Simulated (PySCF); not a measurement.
Isomers of C5H8O2Si.

All values: PBE0/pcSseg-1 (PySCF) at GFN2-xTB geometries, gas phase, one conformer each.

Question: Rank by the lowest IAO charge on any atom, lowest value first.
A. `[CH3:1][c:2]1[cH:3][cH:4][c:5]([O:6][SiH3:7])[o:8]1` with C4–C5–O6–Si7 180°
B. `[CH2:1]=[C:2]1[O:3][SiH2:4][CH:5]=[CH:6][C@H:7]1[OH:8]` with C6–C7–O8–H 63°, C1–C2–O3–Si4 163°, C2–O3–Si4–C5 -18°, O3–Si4–C5–C6 24°, C5–C6–C7–O8 -172°
C. `[CH3:1][C:2]#[C:3][SiH:4]1[O:5][CH2:6][CH2:7][O:8]1` with C3–Si4–O5–C6 109°, Si4–O5–C6–C7 16°, O5–C6–C7–O8 -21°, C6–C7–O8–Si4 17°

Answer: C (-0.648 e), B (-0.593 e), A (-0.564 e).

Question: Rank by HOMO energy, highest first.
A. `[CH3:1][c:2]1[cH:3][cH:4][c:5]([O:6][SiH3:7])[o:8]1` with C4–C5–O6–Si7 180°
B. `[CH3:1][C:2]#[C:3][SiH:4]1[O:5][CH2:6][CH2:7][O:8]1` with C3–Si4–O5–C6 109°, Si4–O5–C6–C7 16°, O5–C6–C7–O8 -21°, C6–C7–O8–Si4 17°
C. `[CH2:1]=[C:2]1[O:3][SiH2:4][CH:5]=[CH:6][C@H:7]1[OH:8]` with C6–C7–O8–H 63°, C1–C2–O3–Si4 163°, C2–O3–Si4–C5 -18°, O3–Si4–C5–C6 24°, C5–C6–C7–O8 -172°
D. `[CH3:1][C:2]#[C:3][CH2:4][C:5](=[O:6])[O:7][SiH3:8]` with C3–C4–C5–O6 97°, C4–C5–O7–Si8 177°

Answer: A (-5.76 eV), C (-6.74 eV), D (-7.40 eV), B (-7.66 eV).

Question: Rank by dipole moment, highest first.
A. `[CH3:1][C:2]#[C:3][SiH:4]1[O:5][CH2:6][CH2:7][O:8]1` with C3–Si4–O5–C6 109°, Si4–O5–C6–C7 16°, O5–C6–C7–O8 -21°, C6–C7–O8–Si4 17°
B. `[CH3:1][C:2]#[C:3][CH2:4][C:5](=[O:6])[O:7][SiH3:8]` with C3–C4–C5–O6 97°, C4–C5–O7–Si8 177°
C. `[CH2:1]=[C:2]1[O:3][CH2:4][CH:5]=[CH:6][SiH2:7][O:8]1` with C1–C2–O3–C4 -88°, C2–O3–C4–C5 -84°, O3–C4–C5–C6 8°, C5–C6–Si7–O8 38°
D. `[CH3:1][c:2]1[cH:3][cH:4][c:5]([O:6][SiH3:7])[o:8]1` with C4–C5–O6–Si7 180°

Answer: C (2.48 D), B (1.97 D), A (1.50 D), D (1.12 D).

All values together:

```tsv
SMILES	μ (D)	HOMO (eV)	LUMO (eV)	lowest IAO charge (e)	highest IAO charge (e)	lowest Hirshfeld charge (e)	highest Hirshfeld charge (e)
Cc1ccc(O[SiH3])o1	1.12	-5.76	0.23	-0.564 (O)	+0.869 (Si)	-0.191 (O)	+0.387 (Si)
C=C1O[SiH2]C=C[C@H]1O	1.99	-6.74	-0.73	-0.593 (O)	+1.008 (Si)	-0.208 (O)	+0.411 (Si)
CC#CCC(=O)O[SiH3]	1.97	-7.40	-0.11	-0.584 (O)	+0.857 (Si)	-0.252 (O)	+0.392 (Si)
C=C1OCC=C[SiH2]O1	2.48	-6.71	-0.59	-0.580 (O)	+0.986 (Si)	-0.200 (O)	+0.386 (Si)
CC#C[SiH]1OCCO1	1.50	-7.66	-0.08	-0.648 (O)	+1.336 (Si)	-0.243 (O)	+0.479 (Si)
```

Conformers: `[CH3:1][c:2]1[cH:3][cH:4][c:5]([O:6][SiH3:7])[o:8]1` with C4–C5–O6–Si7 180°; `[CH2:1]=[C:2]1[O:3][SiH2:4][CH:5]=[CH:6][C@H:7]1[OH:8]` with C6–C7–O8–H 63°, C1–C2–O3–Si4 163°, C2–O3–Si4–C5 -18°, O3–Si4–C5–C6 24°, C5–C6–C7–O8 -172°; `[CH3:1][C:2]#[C:3][CH2:4][C:5](=[O:6])[O:7][SiH3:8]` with C3–C4–C5–O6 97°, C4–C5–O7–Si8 177°; `[CH2:1]=[C:2]1[O:3][CH2:4][CH:5]=[CH:6][SiH2:7][O:8]1` with C1–C2–O3–C4 -88°, C2–O3–C4–C5 -84°, O3–C4–C5–C6 8°, C5–C6–Si7–O8 38°; `[CH3:1][C:2]#[C:3][SiH:4]1[O:5][CH2:6][CH2:7][O:8]1` with C3–Si4–O5–C6 109°, Si4–O5–C6–C7 16°, O5–C6–C7–O8 -21°, C6–C7–O8–Si4 17°.

Run times: 5 timed runs behind this (PBE0/pcSseg-1 NMR shielding; inputs of 16 atoms) needed 24 to 75 s of wall time each (median 25 s), on one thread of various Arm Neoverse and Intel Xeon processors. The hosts were shared, so the times are rough.
